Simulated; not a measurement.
Reaction (substitution at a C–Al bond): `[CH3][Al]([F])[F]` + `[OH][In]([Cl])[Br]` → `C[O][In]([Cl])[Br]` + `[F][AlH][F]`

Isolated molecules relaxed with PBE0-D4/def2-TZVP; ΔE leaves out vibrations. CCSD(T)/CBS is the MP2 limit (def2-TZVPP, def2-QZVPP) plus CCSD(T) − MP2 in def2-TZVPP, frozen cores. This one scheme is used for every species. Functionals use def2-TZVPP. Elements past krypton have def2 core potentials. For Br, In outer-core shells are correlated without core-valence functions, which leaves a few kJ/mol of doubt a bond. Scalar relativity is left out up to krypton. Each species was taken in one conformer, which may not be the lowest.

`[CH3][Al]([F])[F]`:

```xyz
7

C    -0.337   -0.274   -0.795
Al    0.392    0.313    0.888
F    -0.463    0.183    2.286
F     1.893    0.970    1.017
H     0.364   -0.117   -1.617
H    -0.589   -1.338   -0.756
H    -1.262    0.262   -1.023
```

`[OH][In]([Cl])[Br]`:

```xyz
5

O    -0.125    1.567   -0.159
In    0.235   -0.354    0.009
Cl   -1.548   -1.771    0.400
Br    2.500   -1.204   -0.192
H    -1.062    1.762   -0.058
```

`C[O][In]([Cl])[Br]`:

```xyz
8

C    -0.016    1.352   -0.329
O     0.689    0.414    0.453
In    0.207   -1.483    0.498
Cl    1.489   -2.930    1.734
Br   -1.767   -2.228   -0.738
H    -0.197    2.247    0.274
H     0.580    1.640   -1.203
H    -0.986    0.988   -0.689
```

`[F][AlH][F]`:

```xyz
4

F    -0.717   -0.301    1.424
Al    0.032   -0.005   -0.004
F    -0.877    0.559   -1.245
H     1.562   -0.253   -0.175
```

```tsv
level	ΔE (kJ/mol)	difference from CCSD(T)/CBS
LDA (SPW92)	109.7	-1.4
revPBE-D4	107.8	-3.3
r2SCAN0-D4	114.5	3.4
B2PLYP	109.4	-1.7
revPBE	111.8	0.7
BLYP	106.4	-4.7
r2SCAN0	115.1	4.0
MP2/def2-SVP	98.8	-12.3
SCS-MP2/def2-QZVPP	108.7	-2.4
HF/CBS(def2)	97.4	-13.7
CCSD(T)/CBS	111.1	0
```

Largest T1 diagnostic among the species: 0.014.

In def2-TZVPP, CCSD(T) changes the Hartree–Fock value by +9.7 kJ/mol (the triples alone add −0.0 kJ/mol) and MP2 changes it by +15.9 kJ/mol. Leaving LDA and LC-ωPBE aside and taking each functional with its dispersion term where it has one, the values, not all of them listed here, spread over 11.1 kJ/mol, from B97M-V to r2SCAN0-D4. At CCSD(T), def2-SVP lies −20.5 kJ/mol from the extrapolated value and def2-TZVPP −3.1 kJ/mol.

CCSD(T)/CBS has its own doubt, a few kJ/mol and more with outer-core shells, so smaller differences from it don't rank the levels.

Wall times of runs on species here (4 to 8 atoms): revPBE-D4/def2-TZVPP single point (4 runs), 1.3 to 3.4 s each on 2 to 4 threads; PBE0-D4/def2-TZVPP single point (4 runs), 1.6 to 8 s each on 2 to 4 threads; r2SCAN0-D4/def2-TZVPP single point (4 runs), 2.6 to 11 s each on 2 to 4 threads; MP2/def2-QZVPP single point (3 runs), 7 to 15 s each on 2 to 4 threads, plus one NVIDIA H100 GPU for one of the runs; CCSD(T)/def2-TZVPP single point (4 runs), 8.1 to 76 s each on 2 to 4 threads, plus one NVIDIA H100 GPU for one of the runs; PBE0-D4/def2-TZVP vibrational analysis (4 runs), 21 s to 2.2 min each on 2 to 4 threads, plus one NVIDIA H100 GPU for one of the runs. The processor was AMD EPYC 7R13 (where recorded). Some hosts and some GPUs were shared, and the program was a development build.
